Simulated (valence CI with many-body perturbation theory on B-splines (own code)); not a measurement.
# Ra XVII: one-electron terms

Calculated by configuration interaction combined with many-body perturbation theory (CI+MBPT): four valence electrons over a frozen Dirac-Fock core [Xe] 4f14, radial functions for each j: 9 s, 9 p, 10 d, 8 f, 5 g, 3 h, 1 i, with the one-electron correlation potential Σ1 (screened to all orders), the two-electron term Σ2, the three-electron term Σ3, Breit, model QED; selected single and double excitations, second order for the rest (own B-spline code, finite nucleus).

No measured spectrum was set against this ion. As an estimate, terms of the open shell hold to 2 to 4 % of their energy, and close levels can change places. The list stops below the first excitations out of the core. Only levels of the ground parity were solved; by the run's estimate the other parity begins above the list, which can be wrong where configurations are misplaced.

These are the spectroscopic orbitals of the CI (the correlating ones are not listed), shaped by the core and the other valence electrons. h is the expectation value of the core's Dirac-Fock operator, without the valence repulsion; Σ1 is computed up to l = 3 at one energy for each symmetry, that of its lowest orbital but kept below the first core excitation, so for empty shells it is not the orbital's own correlation shift; Breit and QED include the response of the core.

| Orbital | h (hartree) | Σ1 (cm⁻¹) | Breit (cm⁻¹) | QED (cm⁻¹) | ⟨r⟩ (bohr) |
| --- | --- | --- | --- | --- | --- |
| 6s1/2 | -12.245 | -13115 | 1415 | 1308 | 1.326 |
| 7s1/2 | -7.7553 | -4742 | 710 | 647 | 2.102 |
| 8s1/2 | -5.3744 | -2381 | 400 | 369 | 3.052 |
| 6p1/2 | -11.323 | -11414 | 2141 | 69.6 | 1.398 |
| 7p1/2 | -7.277 | -4494 | 1108 | 37.0 | 2.202 |
| 8p1/2 | -5.0929 | -2336 | 635 | 21.8 | 3.184 |
| 6p3/2 | -10.685 | -8841 | 1018 | 149 | 1.489 |
| 7p3/2 | -6.9507 | -3716 | 547 | 80.6 | 2.310 |
| 8p3/2 | -4.9017 | -1986 | 368 | 47.8 | 3.313 |
| 5d3/2 | -15.943 | -17398 | 1788 | -363 | 0.8772 |
| 6d3/2 | -9.2314 | -6550 | 723 | -100 | 1.632 |
| 7d3/2 | -6.1693 | -3139 | 387 | -50.9 | 2.526 |
| 5d5/2 | -15.656 | -16254 | 837 | -213 | 0.8968 |
| 6d5/2 | -9.1098 | -6440 | 392 | -48.4 | 1.656 |
| 7d5/2 | -6.1041 | -3117 | 221 | -24.1 | 2.555 |
| 5f5/2 | -11.662 | -24588 | -73.6 | -214 | 1.075 |
| 6f5/2 | -7.3885 | -7157 | 22.9 | -84.2 | 1.929 |
| 5f7/2 | -11.607 | -22174 | -389 | -174 | 1.083 |
| 6f7/2 | -7.3594 | -6742 | -122 | -66.6 | 1.939 |
| 5g7/2 | -8.3408 |  | -180 | -51.5 | 1.412 |
| 5g9/2 | -8.3426 |  | -218 | -48.3 | 1.411 |

Among the shells of the start configuration 5d4, Σ1 is largest in size for 5d3/2, where it is 0.50 % of h.

Lowest root of each symmetry, sizes in configuration state functions:

```json
{"J": "0", "Parity": "even", "Roots": "6", "Reference": "25", "Variational": "12912", "Second order": "172770", "Change by selected CI (cm⁻¹)": "-9713", "Change by second order (cm⁻¹)": "-5"}
{"J": "1", "Parity": "even", "Roots": "5", "Reference": "55", "Variational": "23286", "Second order": "427243", "Change by selected CI (cm⁻¹)": "-8112", "Change by second order (cm⁻¹)": "-10"}
{"J": "2", "Parity": "even", "Roots": "9", "Reference": "83", "Variational": "27647", "Second order": "635299", "Change by selected CI (cm⁻¹)": "-8635", "Change by second order (cm⁻¹)": "-24"}
{"J": "3", "Parity": "even", "Roots": "7", "Reference": "86", "Variational": "25802", "Second order": "830356", "Change by selected CI (cm⁻¹)": "-9183", "Change by second order (cm⁻¹)": "-41"}
{"J": "4", "Parity": "even", "Roots": "8", "Reference": "82", "Variational": "26390", "Second order": "893249", "Change by selected CI (cm⁻¹)": "-9157", "Change by second order (cm⁻¹)": "-50"}
{"J": "5", "Parity": "even", "Roots": "3", "Reference": "61", "Variational": "26968", "Second order": "712567", "Change by selected CI (cm⁻¹)": "-8369", "Change by second order (cm⁻¹)": "-39"}
{"J": "6", "Parity": "even", "Roots": "2", "Reference": "43", "Variational": "19203", "Second order": "364330", "Change by selected CI (cm⁻¹)": "-8324", "Change by second order (cm⁻¹)": "-22"}
```

The run behind this took 3.1 min of wall time on one thread of Arm Neoverse V1. The host was shared, so the time is rough.
